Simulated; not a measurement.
Ca+, configuration [Ar] 4s0.75 4p0.25 (fractional occupations, a model configuration). Method: scalar-relativistic Kohn-Sham, PBE, spin-polarised, spherical densities, finite nucleus; open shells are filled with parallel spins first; Fermi nuclear charge, rms radius 3.4776 fm; computed with a radial shooting solver on a logarithmic mesh with Libxc functionals.

X-ray form factor f0, the Fourier transform of the density (f0(0) = 19):

sin(theta)/lambda (1/angstrom),f0 (electrons)
0.05,18.458
0.1,17.206
0.15,15.776
0.2,14.358
0.25,12.991
0.3,11.721
0.4,9.656
0.5,8.276
0.6,7.387
0.8,6.217
1,5.198
1.25,4.001
1.5,3.037
2,1.912

Cost: the run behind this took 0.22 s of wall time on one thread (processor not recorded).
